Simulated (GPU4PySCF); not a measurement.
Al2(mu-OH)2(OMe)4 (C4H14Al2O6), SMILES C[O][Al]([OH])[O]C.C[O][Al]([OH])[O]C (of the two monomers; the molecule is their bridged dimer), neutral, multiplicity 1.

Coordinates come from a ωB97X-D3(BJ)/def2-TZVP optimisation. The isomer is the one that the SMILES or the coordinates give; other isomers of the formula were not compared. The values are those of a single conformer.

Two levels are set side by side: PBE/def2-TZVPD (GPU4PySCF) and CAM-B3LYP/def2-TZVPD (GPU4PySCF). Same geometry, gas phase. Differences are taken from unrounded values.

| quantity | CAM-B3LYP |
|---|---|
| orbital gap (eV) | 9.04 |
| highest occupied level (eV) | -9.05 |
| lowest empty level (eV) | 0.00 |
| mean polarisability (bohr³) | 113.9 |

What does PBE give, and how far is it from CAM-B3LYP? (Estimate from the structure and the level; the computed values follow.)


```tsv
quantity	PBE	PBE minus CAM-B3LYP
orbital gap (eV)	4.65	-4.39
highest occupied level (eV)	-6.03	3.01
lowest empty level (eV)	-1.38	-1.38
mean polarisability (bohr³)	123.2	9.2
```

PBE's occupied levels lie high since its potential decays too fast outside the molecule; exact exchange lowers them and widens the gap. Loosely held outer electrons make PBE densities more polarisable. Differences between two approximate levels are no errors against the true value.
